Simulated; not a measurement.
The numbers below are computed, except where a source is named.
Valence configurations of Cf II (all share [Rn]). Code: a radial shooting solver on a logarithmic mesh with Libxc functionals. Model: scalar-relativistic Kohn-Sham, r2SCAN, spin-unpolarised, spherical densities, finite nucleus; meta-GGA in the generalised Kohn-Sham scheme; Fermi nuclear charge, rms radius 5.84 fm (estimated from 0.836 A^(1/3) + 0.57 fm). Order these by energy: 5f10 6d1; 5f10 7s1; 5f9 6d1 7s1; 5f10 7p1; 5f9 6d1 7s0.5 7p0.5; 5f8 6d1.5 7p1.5; 5f9 7s1 7p1; 5f11; 5f8 6d2.5 7p0.5; 5f9 6d1.5 7p0.5.

Answer. From the lowest, in eV above it: 5f10 7s1 0.000; 5f11 0.035; 5f10 6d1 2.848; 5f10 7p1 4.095; 5f9 6d1 7s1 5.958; 5f9 6d1 7s0.5 7p0.5 8.249; 5f9 7s1 7p1 8.539; 5f9 6d1.5 7p0.5 9.349; 5f8 6d2.5 7p0.5 18.260; 5f8 6d1.5 7p1.5 21.801. NIST lists [Rn] 5f10 7s1 as the ground configuration; this level of theory agrees among the configurations tried. The energies are those of spherical spin-averaged densities, not of single terms.

Time and hardware: 10 timed runs behind this took 0.22 to 0.28 s of wall time each (median 0.24 s), on one thread of Arm Neoverse N1. The hosts were shared, so the times are rough.
